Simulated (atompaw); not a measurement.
PBEsol PAW (atompaw) dataset for potassium, non-relativistic all-electron reference.

atompaw 4.2.0.5 input, output lines left out:

```
K 19
GGA-PBESOL loggrid 1500 logderivrange -5 5 251
4 4 0 0 0 0
4 0 1
4 1 0
0 0 0
c
c
v
v
c
v
v
2
2.25 2.15 1.65 2.15
n
n
y
-0.1
y
2.2
n
custom rrkj gramschmidtortho besselshape
3 0 vpsmatchnc
1.85
2.25
1.90
2.25
2.25
2.15
```

All-electron outer shells of the reference configuration (PBEsol, non-relativistic, ld1.x):

```
shell  level (eV)  outermost node (bohr)  outermost maximum (bohr)
   2p     -279.71                      –                      0.26
   3s      -34.96                   0.48                      1.08
   3p      -18.83                   0.45                      1.15
   4s       -2.29                   1.59                      4.23
   4p       -0.80                   1.88                      5.71
```

Question: Does this generation succeed?

Answer: No. atompaw 4.2.0.5 stopped with "atompaw: The overlap operator has at least one negative eigenvalue!": the overlap operator built from these waves and projectors is not positive definite.

Timing: the atompaw run behind this lasted 0.37 s of wall time on one thread (processor not recorded).
